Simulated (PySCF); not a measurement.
## AtN, CCSD(T): how much the basis matters

PySCF, ROHF reference; triplet, unpaired electrons π ↑↑; De to At + N without counterpoise correction. Frozen cores follow the default of each basis and core potential.

```tsv
basis	relativity	functions	Re (Å)	ωe (cm⁻¹)	De (eV)	frozen orbitals
cc-pVDZ-PP/cc-pVDZ	scalar-relativistic core potentials	37	2.186	461	0.96	5
def2-SVP	scalar-relativistic core potentials	40	2.185	458	0.94	5
def2-SVPD	scalar-relativistic core potentials	55	2.160	492	1.21	5
x2c-TZVPPall	spin-free X2C	114	2.091	545	1.49	35
```

**Question.** How does each smaller set differ from the one with most functions, x2c-TZVPPall?

**Answer.** cc-pVDZ-PP/cc-pVDZ: +9.5 pm, -15.4 % in ωe, -0.53 eV in De; def2-SVP: +9.4 pm, -16.0 % in ωe, -0.55 eV in De; def2-SVPD: +6.9 pm, -9.7 % in ωe, -0.28 eV in De. All at CCSD(T); the set with most functions is neither the basis-set limit nor always the best. The rows treat relativity differently, so the differences are not basis effects alone.

Correlated steps freeze the inner cores (5 to 35 orbitals); shallow outer-core shells are correlated. Correlated levels converge slowly with the basis: in double zeta they bind strong bonds too weakly, by up to about 1 eV, and carry superposition errors of some tenths. Spin–orbit coupling is left out, which matters for elements this heavy, above all for dissociation energies. The state was picked by a PBE0 search and need not be the measured ground state.
